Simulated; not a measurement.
Species: Hf+. Configuration: [Xe] 4f14 5d1 6s2 (the NIST ground configuration).

All-electron calculation, Dirac Kohn-Sham, PBE, spin-unpolarised, spherical densities, finite nucleus; open shells are shared between the two j in proportion to 2j + 1; Fermi nuclear charge, rms radius 5.347 fm. Program: a radial shooting solver on a logarithmic mesh with Libxc functionals.

Energy parts (Ry):
| part | energy |
|---|---|
| total | -30190.7444 |
| kinetic | 33758.2732 |
| electron-nucleus | -75129.6881 |
| Hartree | 11799.4430 |
| exchange-correlation | -618.7726 |

Orbitals (lengths in bohr, moments of r in powers of bohr):
orbital  occ.  eigenvalue (Ry)      <r>       <r^4>   <1/r>  small-component weight
1s1/2       2        -4791.196  0.01899   6.627e-07   83.78                7.33e-02
2s1/2       2        -819.4655  0.07978   0.0001002   20.31                1.65e-02
2p1/2       2        -782.8249  0.06612  0.00006068   20.28                1.66e-02
2p3/2       4        -695.2296  0.07385  0.00008643   17.23                1.51e-02
3s1/2       2        -187.2339   0.2082    0.003733   7.451                5.41e-03
3p1/2       2        -170.9561   0.1981    0.003311   7.367                5.35e-03
3p3/2       4        -152.1840   0.2124    0.004305   6.581                4.92e-03
3d3/2       4        -124.5807   0.1863    0.002954   6.472                4.80e-03
3d5/2       6        -120.4863   0.1908    0.003201   6.284                4.68e-03
4s1/2       2        -38.26285   0.4682     0.08935   3.123                1.76e-03
4p1/2       2        -31.58793   0.4746     0.09864   3.013                1.68e-03
4p3/2       4        -27.29317   0.5075      0.1288   2.739                1.51e-03
4d3/2       4        -16.31234   0.5286      0.1714   2.519                1.32e-03
4d5/2       6        -15.52590   0.5401      0.1868   2.453                1.27e-03
5s1/2       2         -5.59555    1.134       3.102   1.184                3.72e-04
5p1/2       2         -3.70007    1.260       5.046   1.052                3.00e-04
5p3/2       4         -3.12228    1.367       7.037  0.9565                2.57e-04
4f5/2       6         -1.98875   0.6692      0.8911   1.935                8.45e-04
4f7/2       8         -1.86046   0.6817      0.9815   1.904                8.24e-04
6s1/2       2         -0.87057    3.117       179.7  0.4055                5.11e-05
5d3/2     0.4         -0.80948    2.129       55.99  0.6131                1.07e-04
5d5/2     0.6         -0.76790    2.202       64.15  0.5916                9.95e-05

The highest occupied level is 5d5/2 at -10.448 eV. For comparison, the ionisation energy in NIST's Atomic Spectra Database is 14.61 eV (theoretical). In exact Kohn-Sham theory the highest level is minus the ionisation energy, but local and semilocal functionals leave it too shallow, through self-interaction and a potential that decays too fast; potentials with the right tail come closer. The electron density at the nucleus is 1.209e+06 e/bohr^3. The density falls to 0.001 e/bohr^3 at r = 4.58 bohr.

Beside tabulated values, note that spin-unpolarised runs miss the spin-polarisation part of the exchange energy of open shells.

Timing: the calculation behind this needed 0.2 s of wall time on one thread (processor not recorded).
